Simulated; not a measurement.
Saddle point of CH5AlO2S, closed shell (CH₅AlO₂S ([CH3][O][Al]([OH])[SH]) → AlHSO ([OH][Al][S]) + CH₄O ([CH3][OH]) (still joined by a long Al–O bond); bonds formed: O2–H5; bonds broken: S4–H5; bonds weakened to dative contacts: Al1–O2), PBE0-D4/def2-TZVP structure:

```
10
angstrom
Al -1.1188 -0.4279 0.7121
O -0.1335 0.3678 -0.5845
C 1.2516 0.4990 -0.8690
S -2.0351 1.3916 1.1344
H -0.7590 1.2586 -0.1078
O -0.8012 -2.0616 0.9529
H 1.7607 1.0371 -0.0650
H 1.3728 1.0446 -1.8052
H 1.6892 -0.4945 -0.9727
H -1.2268 -2.6147 1.6050
```

Energies are electronic, without zero-point energy. Barriers and step energies count from the start structure reached by relaxing down the imaginary mode; all methods use the PBE0-D4 structures, on which another method's saddle can fall below an end. Computed with an electronic-structure code (basis: def2-TZVPP, with def2-QZVPP for the basis limit); correlated methods freeze the cores. B3LYP uses VWN-RPA correlation. Extrapolation: Hartree–Fock as exp(−7.88 √X), correlation as X^−2.97.

```tsv
method	barrier (kJ/mol)	step energy (kJ/mol)
SPW92	102.4	101.3
PBE-D4	120.9	108.2
BLYP-D4	135.9	113.4
r2SCAN-D4	133.0	112.3
B97M-V	146.0	111.4
PBE0-D4	?	110.9
B3LYP-D4	146.5	115.5
r2SCAN0-D4	142.4	112.8
BHLYP-D4	163.9	117.8
CAM-B3LYP-D4	?	119.6
wB97X-V	153.7	120.5
wB97M-V	147.7	113.4
B2PLYP	148.2	115.9
PBE-QIDH	145.0	113.8
RPA on PBE	153.4	119.7
HF	197.3	121.1
MP2	?	115.0
CCSD	162.9	119.1
CCSD(T)	152.4	115.9
```

Problem. Fill in the withheld barriers. (An estimate is asked for; the value comes from the calculation.)

Solution. The calculation gives: PBE0-D4 135.4; MP2 143.8; CAM-B3LYP-D4 152.8 kJ/mol. Each is the energy of the saddle less that of the start structure, by the same method.

For comparison, the barrier by CCSD(T) at an estimated basis limit (MP2 extrapolated from triple and quadruple zeta, plus CCSD(T) − MP2 in triple zeta) is 148.9 kJ/mol.

The T1 diagnostic stays at or below 0.014.

Labels in which every atom is bracketed show which atoms are joined, not bond orders.

For scale, one of the runs: CCSD(T)/def2-TZVPP, 247 basis functions, launched by `dft run in.yaml --threads 4 --pin off --events-out ev --progress --plain --max-ram 9574MiB`. Hardware: 4 CPU threads of an Intel Xeon, shared host. Wall time 2.6 min; peak host memory 5 GiB.
